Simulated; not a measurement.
Sr2+, configuration [Ar] 3d9 4s2 4p6 4d1 (not the ground configuration).

Calculated with a radial shooting solver on a logarithmic mesh with Libxc functionals: Dirac Kohn-Sham, PBE, spin-unpolarised, spherical densities, point nucleus; open shells fill j = l - 1/2 first.

Energy parts (eV):
part                       energy
total                  -86373.380
kinetic                 88984.939
electron-nucleus      -207386.140
Hartree                 34851.435
exchange-correlation    -2823.613

Orbitals (lengths in bohr, moments of r in powers of bohr):
orbital  occ.  eigenvalue (eV)      <r>  small-component weight
1s1/2       2        -15968.89  0.03916                1.91e-02
2s1/2       2        -2196.244   0.1722                3.84e-03
2p1/2       2        -2002.128   0.1475                3.83e-03
2p3/2       4        -1933.733   0.1516                3.73e-03
3s1/2       2        -366.8871   0.4878                9.87e-04
3p1/2       2        -296.4276   0.4859                9.36e-04
3p3/2       4        -285.6789   0.4959                9.08e-04
3d3/2       4        -162.4812   0.4841                7.97e-04
3d5/2       5        -160.5678   0.4875                7.89e-04
4s1/2       2         -60.4286    1.303                2.02e-04
4p1/2       2         -42.0608    1.452                1.64e-04
4p3/2       4         -40.7107    1.481                1.58e-04
4d3/2       1         -15.6234    2.189                7.63e-05
4d5/2       0         -15.5116    2.203                7.54e-05

The highest occupied level is 4d3/2 at -15.623 eV. Summed over all electrons, <r^2> = 29.49 bohr^2, which gives a Langevin (diamagnetic) susceptibility term of -23.4 x 10^-6 cm^3/mol. The density falls to 0.001 e/bohr^3 at r = 3.57 bohr.

The run behind this took 0.12 s of wall time on one thread (processor not recorded).
